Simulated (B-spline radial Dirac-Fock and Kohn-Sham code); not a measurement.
Magnetic form factor of the 3d shell of Hs⁸¹⁺

System: hassium as Hs⁸¹⁺, [Ar] 3d9 (predicted ground configuration).

The computed values come from a radial finite-basis atomic code: Dirac-Fock orbitals of the configuration average with a finite nucleus. ⟨j_K⟩ is the integral of the 3d radial density with the spherical Bessel function j_K(4πsr), s = sin θ/λ.

```
s (Å⁻¹)    ⟨j0⟩    ⟨j2⟩    ⟨j4⟩
      0  1.0000  0.0000  0.0000
   0.05  0.9997  0.0001  0.0000
    0.1  0.9990  0.0004  0.0000
   0.15  0.9977  0.0009  0.0000
    0.2  0.9960  0.0016  0.0000
   0.25  0.9937  0.0025  0.0000
    0.3  0.9909  0.0036  0.0000
   0.35  0.9877  0.0049  0.0000
    0.4  0.9839  0.0064  0.0000
   0.45  0.9797  0.0081  0.0000
    0.5  0.9750  0.0099  0.0000
    0.6  0.9642  0.0142  0.0001
    0.7  0.9517  0.0191  0.0002
    0.8  0.9373  0.0247  0.0003
    0.9  0.9214  0.0309  0.0004
      1  0.9038  0.0376  0.0006
    1.1  0.8849  0.0448  0.0009
    1.2  0.8645  0.0525  0.0012
    1.4  0.8203  0.0688  0.0022
    1.6  0.7720  0.0862  0.0036
```

Radial moments of the shell: ⟨r²⟩ = 0.01373, ⟨r⁴⟩ = 0.0003181, ⟨r⁶⟩ = 1.115e-05 in powers of bohr.
